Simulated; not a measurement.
Candidate structures and what became of them. SrH2. Multiplicity 1 throughout.

Calculation: CCSD(T)/def2-TZVP with def2 ECPs, restricted, no frozen orbitals.

```tsv
	start	first stationary point	final structure	point group	ΔE (kcal/mol)
A	bent 90	minimum	same bonds, bent, 139°	C2v	0.0
B	linear	saddle of order 2 (D∞h; linear; against the end: sorted bond angles differing by up to 41°)	same bonds, bent, 139°	C2v	0.0
C	bent 120	minimum	same bonds, bent, 139°	C2v	0.0
D	bent 150	minimum	same bonds, bent, 140°	C2v	0.0
```

A symmetric start tends to keep its symmetry and may stop on a saddle point; such points were followed down their imaginary modes. ΔE is the electronic energy of the final structure above the lowest one found. Bonds are judged by distance (1.2 times the sum of covalent radii, 1.32 for bridging hydrogen, 1.5 where pieces are held stiffly; atoms across a flat four-ring of two O, N, S or halogen bridges, and doubly bridged s-block atoms, are not joined). An optimiser finds the nearest stationary point, so a lower structure may exist.
Frozen orbitals beyond the core potentials: 0.
